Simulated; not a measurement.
Correlation energies from several functionals, in hartree. Species: Ne8+ [He]; Ne [Ne]; Rb [Kr] 5s1; B+ [He] 2s2; Pd [Kr] 4d10. Method: non-relativistic Kohn-Sham, r2SCAN, spin-polarised, spherical densities, point nucleus; meta-GGA in the generalised Kohn-Sham scheme; computed with a radial shooting solver on a logarithmic mesh with Libxc functionals. Every spin shell is full or empty, so the densities are truly spherical. Functionals are evaluated on that one density, not self-consistently.

functional       Ne8+        Ne       Rb         B+       Pd
PW92         -0.20198  -0.74144  -3.3448   -0.25212  -4.3437
VWN5         -0.20296  -0.74502  -3.3598   -0.25308  -4.3628
PZ           -0.20186  -0.73877  -3.3428   -0.25192  -4.3415
Chachiyo     -0.19944  -0.72588  -3.2971   -0.24648  -4.2843
PBE         -0.047828  -0.34863  -1.8002  -0.092268  -2.4179
PBEsol      -0.061904  -0.40992  -2.0558   -0.11300  -2.7378
LYP         -0.050298  -0.38331  -1.7821   -0.10662  -2.3166
PW91        -0.061596  -0.37996  -1.9521   -0.10310  -2.6109
AM05         -0.17607  -0.66658  -3.0925   -0.22111  -4.0402
TPSS        -0.048770  -0.35193  -1.8021  -0.093821  -2.4198
revTPSS     -0.050824  -0.36276  -1.8292  -0.099085  -2.4504
r2SCAN      -0.044036  -0.34656  -1.8112  -0.090974  -2.4317
B95         -0.074344  -0.38887  -2.1634   -0.10636  -2.9242

Run times: 5 timed runs behind this took 0.11 to 0.33 s of wall time each (median 0.17 s), on one thread (processor not recorded).
